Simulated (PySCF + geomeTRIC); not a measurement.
Species: C3H3O, SMILES `C#CC=[OH+]` (charge 1, multiplicity 1).

Problem. Give a relaxed geometry from TPSSh-D3(BJ)/def2-TZVP in PySCF + geomeTRIC.

Solution. One answer among several that fit: the end point of this relaxation (other conformers can exist; outside a Z-matrix the atoms follow the SMILES, hydrogens last).
Bonded distances (Å): C1–C2 1.211, C1–H5 1.073, C2–C3 1.382, C3–O4 1.277, C3–H6 1.089, O4–H7 0.981. Bond angles (°): C2–C1–H5 179.2, C1–C2–C3 176.6, C2–C3–O4 124.9, C2–C3–H6 121.3, O4–C3–H6 113.8, C3–O4–H7 114.3.
